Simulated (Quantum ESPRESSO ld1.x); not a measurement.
Values are calculated unless marked as measured or tabulated.
Species: Md+. Configuration: [Rn] 5f13 7s1.

Code: ld1.x of Quantum ESPRESSO 7.5. Model: non-relativistic Kohn-Sham, LDA (Slater exchange, Perdew-Zunger correlation), spin-polarised, spherical densities, point nucleus; open shells are filled with parallel spins first; relativity is left out, which matters for an element this heavy.

Energy parts (hartree):
| part | energy |
|---|---|
| total | -32024.5500 |
| kinetic | 32016.5347 |
| electron-nucleus | -76006.3245 |
| Hartree | 12462.1741 |
| exchange-correlation | -496.9343 |

Orbitals (lengths in bohr, moments of r in powers of bohr; <r^-3> diverges for s and p1/2; r(max) is where P^2 peaks):
orbital  occ.  eigenvalue (hartree)  r(max)  <r^-3>
1s up       1              -4479.06  0.0099       -
1s down     1              -4479.06  0.0099       -
2s up       1              -791.706   0.054       -
2s down     1              -791.705   0.054       -
2p up       3              -768.604   0.041   37650
2p down     3              -768.604   0.041   37650
3s up       1              -205.560   0.144       -
3s down     1              -205.553   0.144       -
3p up       3              -193.979   0.135    8698
3p down     3              -193.972   0.135    8698
3d up       5              -172.266   0.105    1600
3d down     5              -172.260   0.105    1600
4s up       1              -54.2496   0.312       -
4s down     1              -54.2454   0.312       -
4p up       3              -48.7194   0.306    2351
4p down     3              -48.7150   0.306    2351
4d up       5              -38.3376   0.294   402.5
4d down     5              -38.3328   0.294   402.5
4f up       7              -23.7939   0.243   109.2
4f down     7              -23.7876   0.243   109.2
5s up       1              -11.8973   0.622       -
5s down     1              -11.8755   0.622       -
5p up       3              -9.62594   0.634   608.1
5p down     3              -9.60371   0.634   608.5
5d up       5              -5.57907   0.674   88.88
5d down     5              -5.55616   0.674   88.94
5f up       7              -0.78330   0.775   13.79
5f down     6              -0.76174   0.775   13.76
6s up       1              -1.69791    1.34       -
6s down     1              -1.68415    1.34       -
6p up       3              -1.08867    1.48   82.93
6p down     3              -1.07623    1.48   82.63
7s up       1              -0.30967    3.61       -
7s down     0              -0.28097    3.58       -

The highest occupied level is 7s up at -8.427 eV. Virial ratio -V/T = 2.00025. Spin moment in Bohr magnetons: 2. The density falls to 0.001 e/bohr^3 at r = 4.58 bohr.

Cost: the calculation behind this took 1.2 s of wall time on one thread (processor not recorded).
